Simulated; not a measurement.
The numbers below are computed, except where a source is named.
All-electron atom: neutral radium in [Rn] 7s2. Code: a radial shooting solver on a logarithmic mesh with Libxc functionals. Model: scalar-relativistic Kohn-Sham, PBE, spin-unpolarised, spherical densities, point nucleus; hard spherical wall at 20 bohr.

Unscreened Slater integrals over Kohn-Sham orbitals (eV). Empty in this configuration: 6d.

integral     value
F0(7s,7s)   5.1818
F0(7s,6p)   6.4096
G1(7s,6p)  0.60386
F0(7s,6s)   6.5492
G0(7s,6s)  0.23842
F0(7s,5d)   6.7688
G2(7s,5d)  0.21041
F0(7s,6d)   5.4089
G2(7s,6d)   2.3792
F0(6p,6p)   11.702
F2(6p,6p)   6.3706
F0(6p,6s)   12.863
G1(6p,6s)   7.9793
F0(6p,5d)   14.364
F2(6p,5d)   4.6759
G1(6p,5d)   1.4831
G3(6p,5d)   1.3704
F0(6p,6d)   7.3457
F2(6p,6d)   2.8828
G1(6p,6d)   2.7673
G3(6p,6d)   1.7093
F0(6s,6s)   14.620
F0(6s,5d)   17.251
G2(6s,5d)   3.1463
F0(6s,6d)   7.5704
G2(6s,6d)   1.1698
F0(5d,5d)   24.590
F2(5d,5d)   13.026
F4(5d,5d)   8.8284
F0(5d,6d)   7.8418
F2(5d,6d)   1.2361
F4(5d,6d)  0.46630
G0(5d,6d)  0.20065
G2(5d,6d)  0.25734
G4(5d,6d)  0.21676
F0(6d,6d)   5.7893
F2(6d,6d)   2.8555
F4(6d,6d)   1.8293

Time and hardware: the calculation behind this took 0.24 s of wall time on one thread (processor not recorded).
